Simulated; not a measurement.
Values are calculated unless marked as measured or tabulated.
All-electron atom: Sg10+ in [Rn] 5f10.

Level of theory: scalar-relativistic Kohn-Sham, LDA (Slater exchange, Perdew-Wang correlation), spin-unpolarised, spherical densities, finite nucleus; Fermi nuclear charge, rms radius 5.97 fm (estimated from 0.836 A^(1/3) + 0.57 fm) (a radial shooting solver on a logarithmic mesh with Libxc functionals).

Energy parts (hartree):
| part | energy |
|---|---|
| total | -40406.9756 |
| kinetic | 51177.5270 |
| electron-nucleus | -105042.8753 |
| Hartree | 14046.5425 |
| exchange-correlation | -588.1697 |

Orbitals (lengths in bohr, moments of r in powers of bohr; <r^-3> diverges for s and p1/2):
orbital  occ.  eigenvalue (hartree)   <1/r>      <r>  <r^-3>
1s          2             -6091.408   163.0  0.01088       -
2s          2             -1212.627   38.53  0.04561       -
2p          6             -947.1276   29.09  0.04467   89140
3s          2             -324.4505   13.92   0.1184       -
3p          6             -252.9612   11.34   0.1263   22900
3d         10             -204.2076   10.31   0.1159    2178
4s          2             -94.11470   6.109   0.2531       -
4p          6             -70.90261   5.114   0.2797    6482
4d         10             -52.33321   4.597   0.2886   576.7
4f         14             -34.30459   4.253   0.2759   134.8
5s          2             -27.60123   2.880   0.5040       -
5p          6             -19.92965   2.411   0.5752    1799
5d         10             -13.27871   2.059   0.6506   140.2
6s          2              -8.98746   1.333    1.018       -
5f         10              -7.06476   1.640   0.7874   23.22
6p          6              -6.78733   1.092    1.206   411.3
6d          0              -4.81653  0.8805    1.468   27.77
7s          0              -4.21391  0.6969    1.901       -

The highest occupied level is 6p at -184.69 eV. Summed over all electrons, <r^2> = 29.91 bohr^2, which gives a Langevin (diamagnetic) susceptibility term of -23.7 x 10^-6 cm^3/mol. The density falls to 0.001 e/bohr^3 at r = 2.50 bohr. The electron density at the nucleus is 2.33e+07 e/bohr^3 (large components only). For comparison, the ionisation energy in NIST's Atomic Spectra Database is 200 eV (theoretical). In exact Kohn-Sham theory the highest level is minus the ionisation energy, but local and semilocal functionals leave it too shallow, through self-interaction and a potential that decays too fast; potentials with the right tail come closer.

Beside tabulated values, note that spin-unpolarised runs miss the spin-polarisation part of the exchange energy of open shells, and scalar-relativistic runs lack spin-orbit coupling.

Time and hardware: the calculation behind this took 0.18 s (wall time) on one thread (processor not recorded).
